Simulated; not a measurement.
Reaction (homolysis of the B–C bond): `CB(Cl)Cl` → `Cl[B]Cl`• + `[CH3]`•

Computed with an electronic-structure code on PBE0-D4/def2-TZVP structures; ΔE is electronic, products minus reactants. CCSD(T)/CBS adds triple-zeta CCSD(T) − MP2 to the extrapolated MP2 energy (def2 sets, frozen cores). This one scheme is used for every species. DFT in def2-TZVPP. HSE06 is defined as in plane-wave codes. Open shells (•) are unrestricted, without spin–orbit coupling.

**Question.** What is ΔE at CCSD(T)/CBS? (Best estimate.)

**Answer.** Computed: +4.77 eV.

**Question.** What do these levels give: revPBE-D4, B97M-V, HSE06-D4, ωB97M-V, B2PLYP, r2SCAN, PBE0, LC-ωPBE, CCSD/def2-SVP, CCSD(T)/def2-TZVPP, SCS-MP2/def2-QZVPP, CCSD/CBS(def2)? (An estimate is asked.)

**Answer.** The calculation gave: revPBE-D4 4.53, B97M-V 4.75, HSE06-D4 4.66, ωB97M-V 4.87, B2PLYP 4.60, r2SCAN 4.40, PBE0 4.60, LC-ωPBE 4.61, CCSD/def2-SVP 4.59, CCSD(T)/def2-TZVPP 4.67, SCS-MP2/def2-QZVPP 4.84, CCSD/CBS(def2) 4.68 eV.

Largest T1 diagnostic among the species: 0.015.

From BLYP to BHLYP (50 % exact exchange), in def2-TZVPP and without D4, ΔE moves by +0.12 eV. At CCSD(T), def2-SVP lies −0.12 eV from the extrapolated value and def2-TZVPP −0.09 eV: correlation converges slowly with the basis, and small sets miss more of it in the bonded molecule than in its fragments. The D4 term adds +0.11 eV with B3LYP and +0.06 eV with PBE0; it sums over pairs of atoms, weighted by their polarisabilities, and B3LYP, whose exchange is more repulsive, gets the larger term.

B3LYP here is the variant with VWN-RPA as its local correlation; programs differ in this.

Wall-clock times of runs on species here (3 to 7 atoms): HSE06-D4/def2-TZVPP single point, 0.45 s on 2 threads; LC-wPBE/def2-TZVPP single point, 1.5 s on 4 threads; wB97M-V/def2-TZVPP single point (3 runs), 1.4 to 6.5 s each on 2 to 4 threads; CCSD(T)/def2-QZVPP single point (2 runs), 8.5 to 33 s each on 2 threads. The processor was Arm Neoverse V1 (where recorded). Some hosts were shared, so the times are rough. The program was a development build.
